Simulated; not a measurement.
Values are calculated unless marked as measured or tabulated.
The mean radii <r> (bohr) of the occupied orbitals of an atom or ion are listed with their occupations. Code: a radial shooting solver on a logarithmic mesh with Libxc functionals. Model: non-relativistic Kohn-Sham, TPSS, spin-polarised, spherical densities, point nucleus; meta-GGA in the generalised Kohn-Sham scheme.

orbital  occ.      <r>
1s down     1  0.01511
1s up       1  0.01511
2s up       1  0.06303
2s down     1  0.06303
2p up       3  0.05311
2p down     3  0.05311
3s up       1   0.1557
3s down     1   0.1557
3p up       3   0.1474
3p down     3   0.1473
3d up       5   0.1272
3d down     5   0.1272
4s up       1   0.3248
4s down     1   0.3248
4p up       3   0.3225
4p down     3   0.3225
4d up       5   0.3148
4d down     5   0.3148
4f up       7   0.2938
4f down     7   0.2938
5s up       1   0.6090
5s down     1   0.6089
5p up       3   0.6192
5p down     3   0.6192
5d up       1   0.6393

Name the element and its charge. Open shells, if any, are filled with parallel spins first.

Answer. Z = 100, fermium, charge +31: Fm31+ in [Xe] 4f14 5d1. The 1s radius gives Z: for a bare nucleus <r> = 1.5/Z, 0.015 bohr for Z = 100, and screening makes it slightly larger (0.01511 here). The occupations add up to 69, and the charge is Z minus that.

Run time: the run behind this took 0.19 s on one thread (processor not recorded).
